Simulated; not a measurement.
Energy needed to pull apart CH2F2Si (SMILES FC(F)=[SiH2]), closed shell, into free ground-state atoms, from the structure below (displaced at random from a GFN2-xTB minimum); no zero-point or spin–orbit terms; open-shell atoms are treated unrestricted, in their ground-state multiplicity.

F1  (0.896, -0.903, 1.433)
C2  (0.340, -0.776, 0.251)
F3  (0.208, -1.859, -0.389)
Si4  (-0.318, 0.728, -0.312)
H5  (-1.001, 0.757, -1.647)
H6  (-0.165, 1.929, 0.529)
(Å)

Program: an electronic-structure code. Basis: def2-TZVPP. Cores are frozen in the correlated methods. B3LYP uses VWN-RPA correlation.

```
    method  atomization energy (eV)
    PBE-D4                    21.17
 r2SCAN-D4                        ?
   PBE0-D4                    20.30
  B3LYP-D4                        ?
r2SCANh-D4                    20.20
   wB97M-V                    20.32
        HF                    13.27
       MP2                    20.21
      CCSD                    19.08
   CCSD(T)                    19.59
```

Q: What does B3LYP-D4 give? (To be estimated.)

A: Computed: 20.24 eV, which is about 0.65 eV more than CCSD(T)/def2-TZVPP.

Q: What does r2SCAN-D4 give? (To be estimated.)

A: The calculation gives: 20.51 eV, which is about 0.92 eV more than CCSD(T)/def2-TZVPP.

In triple zeta the MP2 and coupled-cluster atomization energies are still short of their basis limit by a few kcal/mol a bond, whereas those of the functionals are nearly converged, so these differences are not deviations from converged CCSD(T).

The T1 diagnostic stays at or below 0.015. The restricted Hartree–Fock reference is unstable towards an unrestricted one here.

For scale, one of the runs: CCSD(T)/def2-TZVPP forces, 163 basis functions (an equivalent command: `dft run in.yaml --threads 4`). Hardware: 4 CPU threads, shared host. Wall time 78 s; peak host memory 2.4 GiB.
